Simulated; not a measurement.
Spin states of [Al(Me)2]+ ([CH3][Al+][CH3]). Each multiplicity (1, 3) was relaxed separately from this start (or a copy with other small noise):

```xyz
9

Al     0.0236     0.0337     0.0114
C      1.4945     0.1915    -1.2507
H      2.2027    -0.6909    -1.1368
H      2.0881     1.1469    -1.0396
H      1.1591     0.2638    -2.2779
C     -1.4994    -0.1913     1.2365
H     -2.0666    -1.1241     1.0051
H     -2.2174     0.6022     1.1644
H     -1.1847    -0.2316     2.2877
```

Charge 1. Energies are electronic, without zero-point terms. Only these multiplicities were tried. The multiplicity alone is fixed; the spatial state is the one that the search reached.

**Question.** Give the order of the spin states from PBE0/def2-TZVP (unrestricted).

**Answer.** Singlet < triplet. The singlet lies lowest; the triplet follows 62.4 kcal/mol above it.

| state | ΔE (kcal/mol) | <S²> | point group | bonding | Hessian |
|---|---|---|---|---|---|
| singlet | 0.0 | 0.00 | D3d | same bonds, linear | very flat minimum (lowest mode 7 cm⁻¹; its symmetry is not resolved) |
| triplet | 62.4 | 2.01 | C1 | same bonds, bent, 94° | minimum |

- singlet: distances Al1–C2 1.905 Å, Al1–C6 1.905 Å; angles at Al1 180°.
- triplet: distances Al1–C2 2.113 Å, Al1–C6 2.104 Å; angles at Al1 94°.
